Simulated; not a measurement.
The polonium ion Po56+, configuration [Ar] 3d10 (the NIST ground configuration). All-electron calculation, non-relativistic Kohn-Sham, LDA (Slater exchange, Perdew-Wang correlation), spin-unpolarised, spherical densities, point nucleus; relativity is left out, which matters for an element this heavy. Program: a radial shooting solver on a logarithmic mesh with Libxc functionals.

Normalised radial functions P(r) = r R(r), r in bohr:

```
   r/bohr * 1s, o 2p (the largest magnitude, 6.71, reaches the edge; | marks zero, & curves that meet)
 0.001999 o                    *
 0.002218 o                      *
 0.002481 |o                       *
 0.002775 |o                          *
 0.003079 |o                            *
 0.003444 |o                              *
 0.003852 |o                                 *
 0.004309 | o                                   *
 0.004781 | o                                     *
 0.005348 | o                                        *
 0.005981 |  o                                         *
 0.006637 |  o                                            *
 0.007423 |   o                                             *
 0.008303 |    o                                              *
 0.009213 |     o                                              *
  0.01031 |      o                                              *
  0.01153 |       o                                              *
  0.01289 |         o                                            *
  0.01431 |          o                                          *
    0.016 |            o                                       *
   0.0179 |              o                                  *
  0.01986 |                o                             *
  0.02221 |                  o                       *
  0.02484 |                     o                *
  0.02757 |                       o          *
  0.03083 |                         o  *
  0.03449 |                       *   o
  0.03858 |                  *          o
   0.0428 |              *               o
  0.04788 |          *                    o
  0.05355 |       *                       o
  0.05942 |    *                         o
  0.06646 |  *                         o
  0.07434 | *                        o
  0.08249 |*                      o
  0.09226 |*                   o
   0.1032 *                o
   0.1154 *            o
   0.1281 *         o
   0.1433 *      o
   0.1602 *    o
   0.1778 *  o
   0.1989 * o
   0.2224 *o
   0.2468 &
   0.2761 &
   0.3088 &
   0.3454 &
   0.3832 &
   0.4286 &
   0.4794 &
    0.532 &
    0.595 &
```

1s: eigenvalue -86258 eV, 0 radial nodes, <r> = 0.0180 bohr, 90 % of the charge inside 0.0320 bohr. 2p: eigenvalue -16752.6 eV, 0 radial nodes, <r> = 0.0637 bohr, 90 % of the charge inside 0.103 bohr.

Run time: the run behind this needed 0.05 s of wall time on one thread (processor not recorded).
